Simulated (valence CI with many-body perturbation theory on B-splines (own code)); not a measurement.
**Cn⁹⁷⁺ in brief**

Computed by configuration interaction combined with many-body perturbation theory (CI+MBPT): five valence electrons over a frozen Dirac-Fock core [Ne], radial functions for each j: 11 s, 11 p, 10 d, 8 f, 5 g, 2 h, with the one-electron correlation potential Σ1, the two-electron term Σ2, the three-electron term Σ3, Breit, model QED; selected CI, second order for the rest, scaled by the run's own slope (own B-spline code, finite nucleus).

No measured spectrum was set against this ion. As an estimate, large intervals hold to a few tenths of a per cent, small ones and those within an open d or f shell to about a per cent. Among the levels kept, up to 4000 cm⁻¹ of a level comes from second order outside the variational space, and about a tenth of that is noise between levels of different J, which matters for small intervals. The start configuration was taken from a lighter ion of the sequence.

Levels are named by their leading jj configuration (3d3/2^4 stands for four electrons in 3d with j = 3/2), which in mixed levels can hold well under half, so a name can repeat and another be missing.

Rates and lifetimes use the calculated energies. Strong lines usually hold to 10 to 20 %, long lifetimes can be off by a factor of two.

(1) What is the ground level?

(2) What is the ionisation energy?

(3) Name the longest-lived excited levels whose lifetime is computed, and their main decay.

(4) Where does the other parity begin?

(5) How well does LS coupling describe the low levels?

## Answers

(1) (3s^2 3p1/2^2 3p3/2) J=3/2, composition 50 % 3s2 3p3 2P° + 28 % 3s2 3p3 2D° + 23 % 3s2 3p3 4S°, g = 1.303.

(2) 16122 eV.

(3) (3s^2 3p1/2 3p3/2 3d5/2) J=9/2 at 287.32 Ry lives 53.5 ps, mostly by E2 to (3s^2 3p1/2^2 3d5/2) J=5/2; (3s^2 3p1/2 3p3/2 3d3/2) J=7/2 at 247.17 Ry lives 35.8 ps, mostly by E2 to (3s^2 3p1/2^2 3d3/2) J=3/2; (3s^2 3p1/2^2 3d3/2) J=3/2 at 29.11 Ry lives 29.7 ps, mostly by E1 to (3s^2 3p1/2^2 3p3/2) J=3/2.

(4) At (3s^2 3p1/2^2 3d3/2) J=3/2, 29.11 Ry.

(5) Among the lowest 20 levels the leading LS term, summed over configurations, holds 48 % on average. For single configurations the figures are 45 % in LS and 89 % in jj coupling. Terms mix most in the J = 7/2 level at 272.54 Ry, where the leading one holds 29 %.

A run of the calculation behind this took 2.8 min of wall time on one thread of Arm Neoverse V1. The host was shared with other jobs, which can slow a run.
